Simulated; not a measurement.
Reactions of BGeH$_{5}$OSi (`[SiH3][B]1[O][GeH2]1`).

Program: an electronic-structure code. Geometries: PBE0-D4/def2-TZVP. ΔE: electronic, gas phase. CCSD(T)/CBS adds triple-zeta CCSD(T) − MP2 to the extrapolated MP2 energy (def2 sets, frozen cores). This one scheme is used for every species. Functionals use def2-TZVPP. def2 core potentials past Kr. For Ge, Se, Sn outer-core shells are correlated without core-valence functions, which leaves a few kJ/mol of doubt a bond. Scalar relativity is left out up to krypton. One conformer a species, not always the lowest.

```
                                                                                  reaction  ωB97M-V (eV)  r2SCAN-D4 (eV)  MP2/CBS(def2) (eV)  CCSD/CBS(def2) (eV)  CCSD(T)/CBS(def2) (eV)
`[SiH3][B]1[O][GeH2]1` + `CC1[SiH2][SiH2]1` → `[BH]1[O][GeH2]1` + `[SiH3]CC1[SiH2][SiH2]1`          0.02            0.11                0.00                 0.06                    0.06
          `[SiH3][B]1[O][GeH2]1` + `C1O[SiH2]O1` → `[SiH3]C1O[SiH2]O1` + `[BH]1[O][GeH2]1`          0.20            0.28                0.22                 0.25                    0.25
                        `[SiH3][B]1[O][GeH2]1` + `NC=O` → `O=CN[SiH3]` + `[BH]1[O][GeH2]1`         -0.55           -0.45               -0.60                -0.56                   -0.54
       `[SiH3][B]1[O][GeH2]1` + `O=[CH][SnH3]` → `O=[C]([SiH3])[SnH3]` + `[BH]1[O][GeH2]1`          0.12            0.14                0.10                 0.15                    0.14
           `[SiH3][B]1[O][GeH2]1` + `[AlH2][SeH]` → `[AlH2][Se][SiH3]` + `[BH]1[O][GeH2]1`         -0.69           -0.63               -0.78                -0.69                   -0.67
                   `[SiH3][B]1[O][GeH2]1` + `BN(C)CC` → `BN([SiH3])CC` + `C[B]1[O][GeH2]1`         -1.31           -1.24               -1.36                -1.29                   -1.26
            `[SiH3][B]1[O][GeH2]1` + `F[SiH](F)S` → `F[SiH](F)S[SiH3]` + `[BH]1[O][GeH2]1`         -0.68           -0.63               -0.74                -0.65                   -0.64
                   `[SiH3][B]1[O][GeH2]1` + `COB(N)N` → `NB(N)O[SiH3]` + `C[B]1[O][GeH2]1`         -2.17           -2.12               -2.28                -2.19                   -2.15
         `[SiH3][B]1[O][GeH2]1` + `[OH][Sn][Cl]` → `[SiH3][O][Sn][Cl]` + `[BH]1[O][GeH2]1`         -1.19           -1.08               -1.24                -1.20                   -1.16
```

Largest T1 diagnostic: 0.017, for `[BH]1[O][GeH2]1`.

Wall times of runs on species here (4 to 15 atoms): PBE0-D4/def2-TZVPP single point (21 runs), 0.3 to 10 s each on 2 to 4 threads, plus one NVIDIA H100 GPU for one of the runs; B97M-V/def2-TZVPP single point (15 runs), 0.85 to 23 s each on 2 to 4 threads; PBE0-D4/def2-TZVP relaxation (21 runs), 1.9 s to 1.7 min each on 2 to 4 threads, plus one NVIDIA H100 GPU for one of the runs; PBE0-D4/def2-TZVP vibrational analysis (15 runs), 7 s to 17 min each on 2 to 4 threads. They ran on various AMD EPYC, Arm Neoverse and Intel Xeon processors (where recorded). Some hosts and some GPUs were shared, so the times are rough. The program was a development build.
